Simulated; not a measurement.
Species: Fl. Configuration: [Rn] 5f14 6d10 7s2 7p2 (a chosen configuration; the ground configuration is not known). All-electron calculation, scalar-relativistic Kohn-Sham, r2SCAN, spin-unpolarised, spherical densities, finite nucleus; meta-GGA in the generalised Kohn-Sham scheme; Fermi nuclear charge, rms radius 6.1 fm (estimated from 0.836 A^(1/3) + 0.57 fm); hard spherical wall at 8 bohr. Program: a radial shooting solver on a logarithmic mesh with Libxc functionals.

Radial electron density D(r) = 4 pi r^2 rho(r):

```
   r/bohr * D(r) (the largest magnitude, 241, reaches the edge; | marks zero)
 0.001122 |                  *
 0.001533 |                        *
 0.002094 |                              *
 0.002861 |                                    *
 0.003878 |                                        *
 0.005297 |                                         *
 0.007237 |                                      *
 0.009887 |                                  *
  0.01351 |                                  *
  0.01845 |                                          *
  0.02521 |                                                    *
  0.03444 |                                                     *
  0.04705 |                                            *
  0.06428 |                                             *
  0.08781 |                                                      *
     0.12 |                                           *
   0.1626 |                                     *
   0.2221 |                                         *
   0.3034 |                        *
   0.4146 |                 *
   0.5663 |                *
   0.7737 |        *
    1.057 |     *
    1.444 |  *
    1.973 |*
    2.695 |*
    3.682 *
     5.03 *
    6.872 *
```

D(r) has 5 maxima, at r = 0.00493, 0.0301, 0.0885, 0.207, 0.475 bohr, and minima at 0.0118, 0.0535, 0.150, 0.389 bohr, inside which lie 1.77, 10.43, 30.24, 62.60 electrons.

The calculation behind this took 0.17 s of wall time on one thread of AMD EPYC 7R43. The host was shared, so the time is rough.
